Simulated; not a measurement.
The program was given this input:
Input:
```yaml
crystal:
  periodic: [false, false, false]
  atoms:
    - {symbol: C, position_ang: [0.05294100, -0.72357840, -0.77568242]}
    - {symbol: S, position_ang: [-0.04899591, -0.07457410, 0.80861060]}
    - {symbol: C, position_ang: [-0.03531601, 0.72953333, -0.83481913]}
    - {symbol: H, position_ang: [0.83595114, -1.37166937, -1.11628781]}
    - {symbol: H, position_ang: [0.82720979, 1.35163118, -1.06004096]}
    - {symbol: H, position_ang: [-0.98497645, 1.17749431, -1.09843144]}
basis:
  gaussian:
    orbitals: 6-31G
magnetization: {spin_polarized: true, initial_magnetization: 1}
correlation: {method: ccsd_t, electrons: outside_noble_gas}
```

Question: What does this run give for the MP2 correlation energy, T1 diagnostic, coupled-cluster correlation energy (without the perturbative part), total energy, number of basis functions, SCF-reference <S^2>?

Answer: 
```
Property                                                                   Value
------------------------------------------------------------------  ------------
MP2 correlation energy                                                -0.2145 Eh
T1 diagnostic                                                              0.022
coupled-cluster correlation energy (without the perturbative part)    -0.2441 Eh
total energy                                                        -475.0764 Eh
number of basis functions                                                     37
SCF-reference <S^2>                                                        0.766
```
